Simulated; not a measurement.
Cu(AsH3)(SMe) (CH6AsCuS), relaxed as a singlet with RKS PBE0-D4/def2-SVP, starting from the GFN2-xTB geometry. Force threshold 0.02 eV/Å.

Start:

```xyz
10

Cu    0.816   -0.211    0.233
As    0.862   -2.158   -1.025
H    -0.155   -3.223   -0.827
H     1.988   -3.122   -1.048
H     0.704   -2.184   -2.500
S     0.688    1.617    1.420
C    -0.985    2.224    0.993
H    -1.052    2.407   -0.077
H    -1.134    3.154    1.534
H    -1.733    1.497    1.298
```

Problem. Estimate the energy that the relaxation releases and the steps that it takes.

Solution. 8.7 kJ/mol, in 7 steps; 15 s on 4 threads of Arm Neoverse V1 on a shared host. The force fell under the threshold at step 5, but the optimiser went on. No frequencies were taken in this run, so the end may be a saddle point.

Problem. Does the start keep its bonding?

Solution. By distances, no bond broke or formed. The bond that changes most is Cu1–S6, from 2.18 to 2.15 Å (atoms count from 1).

Problem. Predict the relaxed structure.

Solution. 
```xyz
10

Cu    0.7122   -0.2547    0.1743
As    0.8341   -2.1947   -1.0423
H    -0.1662   -3.3064   -0.8193
H     2.0795   -3.0460   -0.9519
H     0.7393   -2.1652   -2.5511
S     0.6968    1.5431    1.3498
C    -0.9611    2.2301    1.0037
H    -1.1006    2.4749   -0.0602
H    -1.0632    3.1641    1.5772
H    -1.7707    1.5548    1.3196
```
Bond lengths: 1 × As–Cu 2.29 Å; 1 × C–S 1.83 Å; 1 × Cu–S 2.15 Å; 3 × As–H 1.51 Å; 3 × C–H 1.10 Å.
